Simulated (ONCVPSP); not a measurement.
Pseudopotential generation for Th (Z = 90): ONCV, PBE, fully relativistic.

```
Element                 : Th
Generator               : ONCVPSP 4.0.1
Type                    : optimised norm-conserving Vanderbilt (ONCV)
Functional              : PBE
Relativity              : fully relativistic
Frozen core             : [Xe] 4f14 5d10
Valence charge          : 12
Reference configuration : 6s2 6p6 6d2 7s2
Partial waves           : 6s+7s: rc 2.35 bohr, ncon 3, nbas 8, qcut 6 1/bohr, 3 projectors, debl 2.4 Ha; 6p: rc 2.35 bohr, ncon 3, nbas 6, qcut 4.8 1/bohr, 2 projectors, debl 3.5 Ha; 6d: rc 4.00 bohr, ncon 5, nbas 9, qcut 3.7 1/bohr, 1 projector; f scattering state at 0.4 Ha: rc 3.30 bohr, ncon 4, nbas 7, qcut 3.7 1/bohr, 1 projector
Local potential         : polynomial inside 2.20 bohr (lpopt 1, dvloc0 1 Ha)
Core correction         : Teter function, fcfact 3.75, rcfact 1.4
```

Open shells are filled in proportion to 2j + 1.

In the f channel the program set the typed energies aside and used -0.125 Ha (j = l + 1/2; the other j can differ).

All-electron outer shells of the reference configuration (PBE, scalar-relativistic, ld1.x):

| shell | level (eV) | outermost node (bohr) | outermost maximum (bohr) |
| --- | --- | --- | --- |
| 6s | -45.89 | 0.81 | 1.42 |
| 6p | -23.33 | 0.93 | 1.67 |
| 7s | -4.41 | 1.82 | 3.53 |
| 6d | -3.08 | 1.13 | 2.43 |

Task: Estimate the cutoffs (Ha) at which the residual kinetic energy of the hardest occupied pseudo-wave falls to 1 and 0.1 mHa per electron.

Result: 11 Ha and 13 Ha.

Task: Does the potential have ghost states?

Result: No bound ghost flagged; GHOST(+) flagged for s at 287.3 eV, s at 306.3 eV.

Task: Tests: 6s2 6p6 6d2 7s1; 6s2 6p6 6d2 7s0; 6s2 6p6 6d1 7s0; 6s2 6p6 6d2 7s0 7p2. Which has the largest error in its energy relative to the reference configuration, and how large is it?

Result: 6s2 6p6 6d2 7s0 7p2, with +15 meV (all-electron minus pseudo) on +6.54 eV.

Cost: the ONCVPSP run behind this took 6.5 s of wall time on one thread (processor not recorded).
